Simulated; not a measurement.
Reactions of C3H11BSi, SMILES `BC[SiH2]CC`.

Program: an electronic-structure code. Geometries: PBE0-D4/def2-TZVP. ΔE: electronic, gas phase. CCSD(T)/CBS adds triple-zeta CCSD(T) − MP2 to the extrapolated MP2 energy (def2 sets, frozen cores). This one scheme is used for every species. DFT in def2-TZVPP. Elements past krypton have def2 core potentials. For Hf, I outer-core shells are correlated without core-valence functions, which leaves a few kJ/mol of doubt a bond. Each species was taken in one conformer, which may not be the lowest. Close contacts that the SMILES don't draw, and that count in the energies: I···B 2.50 Å in `BCI`; Cl···B 2.37 Å in `BC(=O)CCl`; O···B 1.66 Å in `BC(O)O`; B···O 1.72 Å in `BOC(B)O`.

```csv
reaction,B2PLYP (eV),CCSD/CBS(def2) (eV),ωB97X-V (eV),CCSD(T)/CBS(def2) (eV)
`BC[SiH2]CC` + HI → `BCI` + `CC[SiH3]`,0.34,0.37,0.44,0.33
`BC[SiH2]CC` + `C[N](C)[Hf]([OH])([Cl])[N](C)C` → `CC[O][Hf]([Cl])([N](C)C)[N](C)C` + `BC[SiH3]`,0.61,0.69,0.62,0.68
`BC[SiH2]CC` + `B1CO1` → `BB1CO1` + `CC[SiH2]C`,0.21,0.24,0.22,0.26
`BC[SiH2]CC` + `FC([SiH3])S` → `BSC(F)[SiH3]` + `CC[SiH2]C`,-0.80,-0.74,-0.75,-0.76
`BC[SiH2]CC` + `O[SiH3]` → `BCO[SiH3]` + `CC[SiH3]`,1.14,1.21,1.13,1.24
`BC[SiH2]CC` + `[NH2][AlH2]` → `BC[SiH2][NH][AlH2]` + `CC`,-0.71,-0.68,-0.65,-0.66
`BC[SiH2]CC` + `F[SiH](F)[AlH2]` → `BC[SiH2]F` + `CC[SiH](F)[AlH2]`,0.07,0.09,0.09,0.10
`BC[SiH2]CC` + `CC(F)S[SiH3]` → `BC[SiH2]S[SiH3]` + `CCC(C)F`,-0.96,-1.02,-0.98,-1.02
`BC[SiH2]CC` + `O=CCCl` → `BC(=O)CCl` + `CC[SiH2]C`,0.16,0.22,0.16,0.18
`BC[SiH2]CC` + `BC(O)O` → `BOC(B)O` + `CC[SiH2]C`,-1.09,-1.05,-1.03,-1.03
```

Largest T1 diagnostic: 0.016, for `BB1CO1`.

Wall times of runs on species here (2 to 28 atoms): PBE0-D4/def2-TZVPP single point (27 runs), 0.35 to 7.5 s each on 2 to 11 threads, plus one NVIDIA H100 GPU for 2 of the runs; PBE0-D4/def2-TZVP vibrational analysis (20 runs), 3.6 s to 3.3 min each on 2 to 4 threads. They ran on various AMD EPYC, Arm Neoverse and Intel Xeon processors (where recorded). Some hosts and some GPUs were shared with other jobs. The program was a development build.
